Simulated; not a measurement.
Reactions of AlBH$_{4}$O$_{2}$ (`B[O][AlH][OH]`).

Gas-phase electronic energies from the program, PBE0-D4/def2-TZVP geometries. CCSD(T)/CBS adds triple-zeta CCSD(T) − MP2 to the extrapolated MP2 energy (def2 sets, frozen cores). This one scheme is used for every species. Each species was taken in one conformer, which may not be the lowest.

Problem. Order these by ΔE at CCSD(T)/CBS, lowest first. (An estimate is asked.)
A. `B[O][AlH][OH]` + `N[SiH3]` → `[OH][AlH][NH][SiH3]` + `BO`
B. `B[O][AlH][OH]` + BH₃ → `B[O][AlH][BH2]` + H₂O
C. `B[O][AlH][OH]` + NH₃ → `[NH2][AlH][OH]` + `BO`
D. `B[O][AlH][OH]` + CH₃SH → `B[O][AlH][CH2]S` + H₂O
E. `B[O][AlH][OH]` + `COCC#N` → `CO[CH2][AlH][OH]` + `BOC#N`
F. `B[O][AlH][OH]` + `NC(=O)S` → `BNC(=O)S` + `[OH][AlH][OH]`
G. `B[O][AlH][OH]` + `CN[SiH2]Cl` → `BN(C)[SiH2]Cl` + `[OH][AlH][OH]`
H. `B[O][AlH][OH]` + `CO[Si](C)(N)O` → `B[O][AlH][CH3]` + `CO[Si](N)(O)O`

Solution. G (+1.8 kJ/mol), F (+14.3 kJ/mol), H (+24.4 kJ/mol), A (+34.6 kJ/mol), C (+46.6 kJ/mol), D (+139.3 kJ/mol), B (+166.0 kJ/mol), E (+257.7 kJ/mol).

Largest T1 diagnostic: 0.016, for `BNC(=O)S`.

Wall-clock times of runs on species here: PBE0-D4/def2-TZVP vibrational analysis (19 runs), 0.8 s to 5.5 min each. They ran on 2 to 4 threads of various AMD EPYC, Arm Neoverse and Intel Xeon processors (where recorded). Some shared hosts; development build.
